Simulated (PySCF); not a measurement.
Screening by computed properties: pick the candidate that meets the target.

Species are written as SMILES; each is one conformer at its optimised geometry, gas phase (atoms past krypton carry core potentials, spin–orbit coupling is left out). Electronic properties by PySCF.

The conformers computed, where there is a choice (atom-mapped SMILES and torsion angles):
- `[CH3:1][CH2:2][CH2:3][O:4][CH:5]([CH3:6])[CH3:7]`: C1–C2–C3–O4 179°, C2–C3–O4–C5 172°, C3–O4–C5–C6 73°
- `[OH:1][C@@H:2]1[CH2:3][C@@H:4]1[F:5]`: H–O1–C2–C3 76°
- `[CH3:1][O:2][c:3]1[se:4][cH:5][cH:6][c:7]1[Cl:8]`: C1–O2–C3–Se4 0°
- `[CH3:1][C:2]([CH3:3])([CH3:4])[NH2:5]`: H–N5–C2–C1 -58°, H–N5–C2–C1 58°
- `[CH3:1][NH:2][CH:3]([CH3:4])[CH3:5]`: C1–N2–C3–C4 70°
- `[CH3:1][O:2][CH2:3][C:4]([CH3:5])([CH3:6])[CH3:7]`: C1–O2–C3–C4 179°, O2–C3–C4–C5 -61°

(1) Wanted: electronic spatial extent ⟨r²⟩ about the centre of nuclear charge above 1000 bohr² (B3LYP/def2-SVPD) and lowest singlet excitation below 5.8 eV (TDDFT B3LYP/def2-SVPD), at PBE0-D3(BJ)/def2-SVP geometries. Which candidate meets both?
A. `COC1=C(Cl)C=C[Se]1`
B. `O[C@@H]1C[C@@H]1F`
C. `CCCOC(C)C`
D. `CC(C)(C)N`
E. `N(C(C)C)C`

(2) Wanted: vertical ionisation energy above 9.5 eV (ΔSCF B3LYP/def2-SVPD) and smallest rotational constant above 3 GHz (PBE0-D3(BJ)/def2-SVP), at PBE0-D3(BJ)/def2-SVP geometries. Which candidate meets both?
A. `CC(C)(C)N`
B. `CNC(C)C`
C. `CCCOC(C)C`
D. `O[C@@H]1C[C@@H]1F`
E. `C[O][Cd][CH3]`
F. `COCC(C)(C)C`

(3) Wanted: HOMO–LUMO gap between 5.5 eV and 7.2 eV (B3LYP/def2-SVPD) and dipole moment below 0.8 D (B3LYP/def2-SVPD), at PBE0-D3(BJ)/def2-SVP geometries. Which candidate meets both?
A. `CCCOC(C)C`
B. `[H][Cd][CH3]`
C. `C[O][Cd][CH3]`
D. `COc1[se]ccc1Cl`
E. `CC(C)(C)N`

(4) Wanted: lowest triplet excitation (Tamm–Dancoff) between 5 eV and 6.4 eV (TDA B3LYP/def2-SVPD) and HOMO energy above -7.2 eV (B3LYP/def2-SVPD), at PBE0-D3(BJ)/def2-SVP geometries. Which candidate meets both?
A. `CCCOC(C)C`
B. `CNC(C)C`
C. `O[C@@H]1C[C@@H]1F`
D. `C[O][Cd][CH3]`

Answers

(1) A. Computed values:
```csv
species,electronic spatial extent ⟨r²⟩ about the centre of nuclear charge,lowest singlet excitation
O[C@@H]1C[C@@H]1F,359 bohr²,6.52 eV
CC(C)(C)N,465 bohr²,5.96 eV
N(C(C)C)C,530 bohr²,5.66 eV
CCCOC(C)C,1254 bohr²,6.65 eV
COC1=C(Cl)C=C[Se]1,1578 bohr²,4.22 eV
```

(2) D. Computed values:
| species | vertical ionisation energy | smallest rotational constant |
| --- | --- | --- |
| CNC(C)C | 8.62 eV | 2.721 GHz |
| C[O][Cd][CH3] | 9.02 eV | 1.891 GHz |
| CC(C)(C)N | 9.24 eV | 4.503 GHz |
| CCCOC(C)C | 9.36 eV | 1.000 GHz |
| COCC(C)(C)C | 9.61 eV | 1.534 GHz |
| O[C@@H]1C[C@@H]1F | 9.95 eV | 3.802 GHz |

(3) B. Computed values:
| species | HOMO–LUMO gap | dipole moment |
| --- | --- | --- |
| COc1[se]ccc1Cl | 5.25 eV | 2.69 D |
| C[O][Cd][CH3] | 5.71 eV | 2.17 D |
| [H][Cd][CH3] | 6.41 eV | 0.47 D |
| CC(C)(C)N | 6.93 eV | 1.23 D |
| CCCOC(C)C | 7.55 eV | 1.05 D |

(4) B. Computed values:
| species | lowest triplet excitation (Tamm–Dancoff) | HOMO energy |
| --- | --- | --- |
| C[O][Cd][CH3] | 4.33 eV | -6.60 eV |
| CNC(C)C | 5.48 eV | -6.19 eV |
| O[C@@H]1C[C@@H]1F | 6.29 eV | -7.35 eV |
| CCCOC(C)C | 6.55 eV | -7.08 eV |

Wall times: PBE0-D3(BJ)/def2-SVP geometry optimisation (6 runs, 10 to 21 atoms), 26 s to 1.7 min each; TDDFT B3LYP/def2-SVPD (8 runs, 6 to 21 atoms), 6.1 s to 2 min each. They ran on one thread of Arm Neoverse V2 (where recorded). Each time covers all that its run computed. Some hosts were shared with other jobs.
